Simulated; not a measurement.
Results of a calculation; reference values are marked as such.
Po17+, configuration [Kr] 4d10 4f14 5s2 5p5. Level of theory: Dirac Kohn-Sham, LB94 model potential, spin-unpolarised, spherical densities, finite nucleus; open shells fill j = l - 1/2 first; Fermi nuclear charge, rms radius 5.5628 fm (a radial shooting solver on a logarithmic mesh with Libxc functionals).

Radial electron density D(r) = 4 pi r^2 rho(r):

r (bohr)   D(r) (e/bohr)
0.0006843          8.273
0.0007777          9.989
0.000891           12.17
0.001021           14.78
0.00116            17.69
0.001329           21.34
0.001523           25.62
0.001731           30.30
0.001983           36.02
0.002272           42.54
0.002582           49.44
0.002958           57.54
0.003389           66.36
0.003852           75.17
0.004413           84.83
0.005056           94.47
0.005747           103.1
0.006584           111.4
0.007543           118.1
0.008573           122.5
0.009822           124.8
0.01125            124.5
0.01279            122.1
0.01465            118.1
0.01679            113.7
0.01908            110.9
0.02186            110.8
0.02504            115.0
0.02846            123.0
0.03261            134.9
0.03736            147.2
0.04246            155.9
0.04865            158.7
0.05574            153.6
0.06335            143.3
0.07258            131.6
0.08315            125.5
0.0945             128.3
0.1083             138.6
0.124              148.6
0.141              149.2
0.1615             136.2
0.1851             113.9
0.2103             94.92
0.241              86.70
0.2761             91.35
0.3138             99.04
0.3595             99.69
0.4118             87.92
0.4681             69.31
0.5363             49.30
0.6144             34.40
0.6983             25.31
0.8                18.40
0.9166             12.36
1.042              7.319
1.193              3.388
1.367              1.206
1.554             0.3463
1.78             0.06613
2.04            0.008605
2.318          0.0008499

D(r) has 4 maxima, at r = 0.0104, 0.0479, 0.133, 0.340 bohr, and minima at 0.0205, 0.0852, 0.243 bohr, inside which lie 2.04, 11.02, 30.27 electrons.

Run time: the run behind this took 0.11 s of wall time on one thread (processor not recorded).
